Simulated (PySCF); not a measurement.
Computed spectra and the visible range. Vertical TDDFT excitations of isolated species (PySCF; the level stands beside each; core orbitals frozen in the response), one conformer each, no solvent.

1. `C=C[Si@]1(P)CCO1`
2. `[SiH3]c1ccnnn1`
3. `C=C/C=C(/C)C(C)=S`
4. `[H]/N=C/[C@]1(C)N[C@@H]1CF`
5. `C=C=CCF`
6. `F[C@H]1C=CC1`
7. `FC([C@H]1C[C@@H]2C[C@H]1C[C@H]2F)(F)F`

Task: For which of them does the calculation put a singlet between 380 and 750 nm?

Result: 3.

1. (B3LYP/def2-SVPD on a GFN2-xTB geometry) 245 nm (f 0.014); 225 nm (f 0.017); 200 nm (f 0.093); 198 nm (f 0.006); 193 nm (f 0.034).
2. (CAM-B3LYP/def2-SVPD on a GFN2-xTB geometry) 350 nm (f 0.005); 333 nm (f 0.000); 298 nm (f 0.001); 291 nm (f 0.005); 207 nm (f 0.010). No computed singlet lies in the visible range (380 to 750 nm); the lowest, at 350 nm, stands 0.28 eV above its violet end (3.26 eV); a Tamm–Dancoff triplet lies at 479 nm, without intensity as long as spin–orbit coupling is left out.
3. (CAM-B3LYP/def2-SVPD on a GFN2-xTB geometry) 647 nm (f 0.000); 338 nm (f 0.318); 234 nm (f 0.134); 232 nm (f 0.004); 218 nm (f 0.003). S1 lies in the visible range (380 to 750 nm), at 647 nm, dark in the vertical dipole picture (f under 0.0005); light of that wavelength is red, and its complementary colour is blue-green; a Tamm–Dancoff triplet lies at 677 nm, without intensity as long as spin–orbit coupling is left out.
4. (CAM-B3LYP/def2-SVPD on a GFN2-xTB geometry) 240 nm (f 0.001); 201 nm (f 0.142); 178 nm (f 0.026); 171 nm (f 0.017); 169 nm (f 0.016).
5. (PBE0/def2-SVPD on a PBE0-D3(BJ)/def2-SVP geometry) 212 nm (f 0.000); 203 nm (f 0.000); 174 nm (f 0.030); 167 nm (f 0.006); 165 nm (f 0.225).
6. (wB97X-D/def2-SVPD on a PBE0-D3(BJ)/def2-SVP geometry) 176 nm (f 0.170); 170 nm (f 0.001); 163 nm (f 0.025); 158 nm (f 0.023); 147 nm (f 0.033).
7. (wB97X-D/def2-SVPD on a PBE0-D3(BJ)/def2-SVP geometry) 138 nm (f 0.000); 133 nm (f 0.007); 133 nm (f 0.009); 130 nm (f 0.029); 129 nm (f 0.008).

Wall-clock times: TDDFT PBE0/def2-SVPD (10 atoms), 40 s on one thread; TDDFT B3LYP/def2-SVPD (16 atoms), 45 s on one thread; TDDFT wB97X-D/def2-SVPD (2 runs, 10 to 22 atoms), 24 s to 2.1 min each on 1 to 2 threads; TDDFT CAM-B3LYP/def2-SVPD (3 runs, 12 to 18 atoms), 24 s to 1.9 min each on one thread. They ran on various Intel Xeon processors (where recorded). The times give a sense of scale, and aren't a controlled comparison. Some hosts were shared with other jobs, which can slow a run.
